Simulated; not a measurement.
Values are calculated unless marked as measured or tabulated.
Species: neutral livermorium. Configuration: [Rn] 5f14 6d10 7s2 7p4 (a chosen configuration; the ground configuration is not known). Code: a radial shooting solver on a logarithmic mesh with Libxc functionals. Model: Dirac Kohn-Sham, PBE, spin-unpolarised, spherical densities, finite nucleus; open shells fill j = l - 1/2 first; Fermi nuclear charge, rms radius 6.12 fm (estimated from 0.836 A^(1/3) + 0.57 fm).

Radial electron density D(r) = 4 pi r^2 rho(r):

r (bohr)  D(r) (e/bohr)
0.002579          186.3
0.003027          200.1
0.003552          211.3
0.004168          218.7
0.004931          221.8
0.005787          219.6
0.006791          213.0
0.007969          203.1
0.009427          191.7
0.01106           183.3
0.01298           180.6
0.01523           185.7
0.01788           198.7
0.02115           216.7
0.02482           231.5
0.02912           236.7
0.03418           229.3
0.04043           212.4
0.04744           199.3
0.05568           200.9
0.06534           218.6
0.07729           239.3
0.0907            240.0
0.1064            215.6
0.1249            183.8
0.1478            171.5
0.1734            183.7
0.2035            192.0
0.2388            170.4
0.2825            124.2
0.3315            90.20
0.389             81.17
0.4565            83.04
0.5357            77.23
0.6337            60.88
0.7436            44.60
0.8727            32.95
1.024             25.19
1.211             18.99
1.422             14.00
1.668             9.857
1.958             6.601
2.316             4.107
2.718             2.499
3.189             1.467
3.743            0.8314
4.427            0.4325
5.195            0.2131
6.097           0.09324
7.155           0.03487
8.464          0.009954
9.932          0.002329
11.66         0.0004065

D(r) has 5 maxima, at r = 0.00497, 0.0287, 0.0844, 0.199, 0.456 bohr, and minima at 0.0128, 0.0506, 0.145, 0.389 bohr, inside which lie 2.33, 10.42, 30.32, 63.83 electrons.

The calculation behind this took 0.19 s (wall time) on one thread (processor not recorded).
